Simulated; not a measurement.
All-electron atom: Db I in [Rn] 5f14 6d3 7s2. Method: scalar-relativistic Kohn-Sham, revPBE, spin-polarised, spherical densities, point nucleus; open shells are filled with parallel spins first (spin-orbit coupling, left out, can overturn this in heavy ions); computed with a radial shooting solver on a logarithmic mesh with Libxc functionals. Some entries of the table are withheld. Estimate them.

orbital  occ.  eigenvalue (eV)  <r> (bohr)  r(max) (bohr)
1s down     1        -162380.3     0.01100       0.006165
1s up       1        -162380.3     0.01100       0.006165
2s up       1        -32047.85     0.04617        0.03863
2s down     1        -32047.81     0.04617        0.03863
2p up       3        -24998.02     0.04521        0.03477
2p down     3        -24997.98     0.04521        0.03477
3s up       1        -8420.396      0.1199         0.1108
3s down     1        -8420.387      0.1199         0.1108
3p up       3        -6522.377      0.1279         0.1176
3p down     3        -6522.369      0.1279         0.1176
3d up       5        -5232.062      0.1173        0.09690
3d down     5        -5232.036      0.1173        0.09690
4s up       1        -2308.980      0.2566         0.2457
4s down     1        -2308.948      0.2566         0.2457
4p up       3        -1694.223      0.2835         0.2703
4p down     3        -1694.194      0.2835         0.2703
4d up       5        -1202.381      0.2927         0.2728
4d down     5        -1202.345      0.2927         0.2728
4f up       7        -721.4346      0.2806         0.2316
4f down     7        -721.4026      0.2806         0.2316
5s up       1        -553.3348      0.5143         0.4951
5s down     1        -553.2541      0.5143         0.4951
5p up       3        -353.6250      0.5895         0.5605
5p down     3        -353.5631      0.5896         0.5606
5d up       5        -180.8814      0.6748         0.6209
5d down     5        -180.8281      0.6746         0.6210
6s up       1         -84.2959       1.109          1.020
6s down     1         -83.8235       1.105          1.018
6p up       3         -37.0774       1.420          1.252
6p down     3         -36.0006       1.408          1.246
5f up       7         -23.2639      0.9026         0.7220
5f down     7         -23.0098      0.8961         0.7215
7s up       1          -6.8832       3.069          2.615
7s down     1          -5.3913       3.211          2.666
6d up       3          -3.4014       2.520          1.842
6d down     0          -1.8135       2.700          1.824
7p up       0              (1)       5.182          3.975

Answer. 
(1) 7p up eigenvalue (eV): -1.3697

Cost: the calculation behind this took 0.5 s of wall time on one thread (processor not recorded).
